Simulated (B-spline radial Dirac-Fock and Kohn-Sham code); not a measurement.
**Form factor and incoherent scattering function of Si³⁺**

System: silicon as Si³⁺, configuration [Ne] 3s1, inside a Watson sphere of charge -3 and radius 2 Å (a model of the Madelung potential; inside it an electron's potential energy is raised by 21.6 eV).

Model: configuration-average Dirac-Fock orbitals. Program: a B-spline atomic structure program. f₀ is the Fourier transform of the spherical electron density, S the Waller-Hartree incoherent function, and s = sin θ/λ.

| s (Å⁻¹) | f₀ | S |
| --- | --- | --- |
| 0 | 11.000 | 0.000 |
| 0.09 | 10.615 | 0.578 |
| 0.11 | 10.442 | 0.806 |
| 0.13 | 10.249 | 1.042 |
| 0.16 | 9.931 | 1.393 |
| 0.19 | 9.592 | 1.728 |
| 0.22 | 9.246 | 2.048 |
| 0.26 | 8.786 | 2.461 |
| 0.31 | 8.225 | 2.980 |
| 0.38 | 7.470 | 3.725 |
| 0.45 | 6.743 | 4.465 |
| 0.54 | 5.850 | 5.358 |
| 0.64 | 4.937 | 6.234 |
| 0.76 | 3.998 | 7.105 |
| 0.91 | 3.096 | 7.926 |
| 1.08 | 2.401 | 8.565 |
| 1.29 | 1.887 | 9.073 |
| 1.54 | 1.558 | 9.461 |
| 1.84 | 1.345 | 9.790 |
| 2.2 | 1.177 | 10.095 |
| 2.62 | 1.009 | 10.369 |
| 3.13 | 0.821 | 10.606 |
| 3.74 | 0.626 | 10.781 |

f₀ starts at the number of electrons, 11, and has fallen to half at s ≈ 0.58 Å⁻¹. The sum of ⟨r²⟩ over the electrons is 6.900 bohr².

Values without a named source are computed, but for edge energies of neutral atoms, which are taken from tables.
